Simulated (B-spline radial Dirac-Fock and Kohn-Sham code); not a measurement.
# Auger decay of the 3d3/2 hole in Hs⁶⁺

System: hassium as Hs⁶⁺, configuration 1s2 2s2 2p6 3s2 3p6 3d10 4s2 4p6 4d10 4f14 5s2 5p6 5d10 5f14 6s2 6p6 6d2 (predicted ground configuration).

Model: a relativistic independent-particle model: LDA orbitals of the hole state, radiative multipoles to third order, Auger rates from the Coulomb interaction with a continuum orbital, Dirac-Fock energies. Program: a radial atomic solver. Kinetic energies are configuration averages from the vacuum level; the two-hole energies are estimated from single-hole states.

```
transition  kinetic energy (eV)  width (meV)  share (%)
   M4-M5O4                12.97          227        4.1
   M4-M5O6                219.0          327        6.0
   M4-N1N4               1746.8          137        2.5
   M4-N2N4               1986.3          122        2.2
   M4-N1N6               2320.7          104        1.9
   M4-N2N6               2556.7          107        2.0
   M4-N3N4               2578.3          213        3.9
   M4-N4N4               2939.5          205        3.7
   M4-N4N5               3039.4          389        7.1
   M4-N4N6               3518.7          256        4.7
   M4-N4N7               3542.8          295        5.4
   M4-N5N6               3615.4          320        5.8
   M4-N6N6               4091.0          317        5.8
   M4-N6N7               4117.9          894       16.3
   M4-N6O7               4941.1          133        2.4
   M4-N7O6               4964.6          102        1.8
```

The listed channels hold 75 % of the non-radiative rate. Summed by principal shells, of 5.50 eV in all: MNN 64.7 %, MNO 20.8 %, MMO 11.3 %, MOO 1.7 %, MNP 1.0 %, MMP 0.4 %.

Values without a named source are computed, but for edge energies of neutral atoms, which are taken from tables.
